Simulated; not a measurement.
Problem. The mean radii <r> (bohr) of the occupied orbitals of an atom or ion are listed with their occupations. All-electron calculation, Dirac Kohn-Sham, PBE, spin-unpolarised, spherical densities, finite nucleus; Fermi nuclear charge, rms radius of each element as measured or else 0.836 A^(1/3) + 0.57 fm. Program: a radial shooting solver on a logarithmic mesh with Libxc functionals.

| orbital | occ. | <r> |
|---|---|---|
| 1s1/2 | 2 | 0.01323 |
| 2s1/2 | 2 | 0.05469 |
| 2p1/2 | 2 | 0.04412 |
| 2p3/2 | 4 | 0.05462 |
| 3s1/2 | 2 | 0.1424 |
| 3p1/2 | 2 | 0.1335 |
| 3p3/2 | 4 | 0.1523 |
| 3d3/2 | 4 | 0.1310 |
| 3d5/2 | 6 | 0.1366 |
| 4s1/2 | 2 | 0.3072 |
| 4p1/2 | 2 | 0.3046 |
| 4p3/2 | 4 | 0.3402 |
| 4d3/2 | 4 | 0.3346 |
| 4d5/2 | 6 | 0.3449 |
| 4f5/2 | 6 | 0.3278 |
| 4f7/2 | 8 | 0.3326 |
| 5s1/2 | 2 | 0.5971 |
| 5p1/2 | 2 | 0.6094 |
| 5p3/2 | 1 | 0.6633 |

Name the element and its charge. Open shells, if any, fill j = l - 1/2 first.

Solution. Z = 94, plutonium, charge +29: Pu29+ in [Kr] 4d10 4f14 5s2 5p3. The 1s radius gives Z: for a bare nucleus <r> = (2 gamma + 1)/(2Z) with gamma = sqrt(1 - (Z/c)^2), 0.01306 bohr for Z = 94, and screening makes it slightly larger (0.01323 here). The occupations add up to 65, and the charge is Z minus that.

Cost: the run behind this took 0.14 s of wall time on one thread (processor not recorded).
